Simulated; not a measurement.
`CC(C)C(C)(C)S` + `BCCO` → `BCCOC` + `CCC(C)(C)S`  (substitution at a C–C bond)

Isolated molecules relaxed with PBE0-D4/def2-TZVP; ΔE leaves out vibrations. CCSD(T)/CBS adds triple-zeta CCSD(T) − MP2 to the extrapolated MP2 energy (def2 sets, frozen cores). Each species was taken in one conformer, which may not be the lowest.

```tsv
species	CCSD(T)/CBS(def2) energy (Eh)
`CC(C)C(C)(C)S`	-634.54029
`BCCO`	-180.25388
`BCCOC`	-219.50030
`CCC(C)(C)S`	-595.28001
```

Q: Work out ΔE.

A: ΔE = (-219.50030) + (-595.28001) − (-634.54029) − (-180.25388) = 0.01386 Eh = +36.4 kJ/mol.

Largest T1 diagnostic among the species: 0.010.

At CCSD(T), def2-SVP lies −7.2 kJ/mol from the extrapolated value and def2-TZVPP −1.4 kJ/mol. In def2-TZVPP, CCSD(T) changes the Hartree–Fock value by +22.6 kJ/mol (the triples alone add +2.5 kJ/mol) and MP2 changes it by +28.3 kJ/mol.

Wall times of runs on species here: PBE0-D4/def2-TZVP vibrational analysis (2 runs), 74 s to 2.5 min each. They ran on 2 to 4 threads of Intel Xeon 6975P-C or Intel Xeon at 2.6 GHz. Shared hosts; development build.
